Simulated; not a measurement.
Species: SiNH$_{2}$I, charge 0, singlet. SiNH2I (SMILES N[Si]I).
B3LYP-D3(BJ)/def2-TZVP minimum from the program:
```xyz
5

Si    -0.8368    -1.1053     1.0712
I      0.3573     0.7054    -0.2511
N     -0.8016    -2.3403    -0.1060
H     -0.4019    -2.2809    -1.0317
H     -1.2070    -3.2464     0.0856
```

Wanted: atomisation energy (electronic, to ground-state atoms), in kJ/mol. UHF or UKS for unpaired electrons; spin-orbit terms are left out. Cores are frozen in correlated methods (noble-gas shells, and filled d and f shells in the p block). Past Kr the def2 sets carry scalar-relativistic core potentials. CBS(X,Y): correlation extrapolated as X^-3, Hartree-Fock from the larger set. A bracket is a step between two methods taken in the basis named. Where a partner has so few electrons that a lower coupled-cluster level is exact, that level stands in. Spin-orbit terms, left out, reach several kcal/mol for Br and I, and more for heavier atoms.

CCSD(T)/CBS(def2-TZVPP,def2-QZVPP) + [CCSDT(Q) - CCSD(T)]/def2-SVP gives 1532.6 kJ/mol.

Problem. What does PBE/def2-TZVPD give here, and how do the other levels compare?

Solution. PBE gives 1560.9 kJ/mol, 28.3 kJ/mol above it. Differences of the others: r2SCAN/def2-TZVPD -15.7; PBE0/def2-TZVPD -17.2; wB97M-V/def2-TZVPD 5.1; B2PLYP/def2-TZVPD -29.9; CCSD(T)/CBS(def2-TZVPP,def2-QZVPP) -2.9 kJ/mol.
